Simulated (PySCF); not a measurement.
# One change at a time: excitation energies

Method used: TDDFT CAM-B3LYP/def2-SVPD, vertical, gas phase, core orbitals frozen in the response in PySCF 2.14.0, density-fitted response routines. Geometries: GFN2-xTB; one conformer of each isolated species. Triplets are in the Tamm–Dancoff approximation. 'Strongest' means the level of largest summed f among the lowest 8 singlets; it needn't be the same kind of state in each.

Parent: `NCC[SiH2][SiH2]F`, with lowest singlet excitation energy 6.76 eV, oscillator strength of the strongest level 0.05, HOMO energy -9.05 eV, lowest triplet energy 6.19 eV. Its spectrum: 183 nm (f 0.042); 175 nm (f 0.024); 174 nm (f 0.039); 163 nm (f 0.052); 159 nm (f 0.027).

(1) How do these changes move the values? Si replaced by C (`NCC[SiH2]CF`); NH inserted into a C-Si bond (`NCCN[SiH2][SiH2]F`); Si replaced by C (`NCCC[SiH2]F`).

Answers

(1) 

| change | SMILES | Δ S1 (eV) | Δ f (strongest) | Δ HOMO (eV) | Δ T1 (eV) |
| --- | --- | --- | --- | --- | --- |
| Si replaced by C | NCC[SiH2]CF | -0.22 | +0.02 | +0.17 | +0.04 |
| NH inserted into a C-Si bond | NCCN[SiH2][SiH2]F | -1.51 | 0.00 | +0.80 | -1.20 |
| Si replaced by C | NCCC[SiH2]F | -0.49 | -0.03 | +0.55 | -0.20 |

S1 falls most with NH inserted into a C-Si bond (-1.51 eV); all changes lower it. S1 is simply the lowest singlet of each species and needn't be the same kind of state throughout.

Lowest levels of each derivative:
- `NCC[SiH2]CF`: 6.54 eV (f 0.016); 7.46 eV (f 0.008); 7.63 eV (f 0.004)
- `NCCN[SiH2][SiH2]F`: 5.25 eV (f 0.001); 6.12 eV (f 0.013); 6.40 eV (f 0.031)
- `NCCC[SiH2]F`: 6.27 eV (f 0.022); 7.14 eV (f 0.026); 7.45 eV (f 0.007)

Without π bonds the low states are Rydberg-like; a valence basis with one diffuse set may place them up to an eV too high.

Run times: 4 timed runs behind this (TDDFT CAM-B3LYP/def2-SVPD; inputs of 16 to 18 atoms) took 45 s to 1.8 min of wall time each, on one thread of Arm Neoverse N1 or Arm Neoverse V1. The hosts were shared with other jobs.
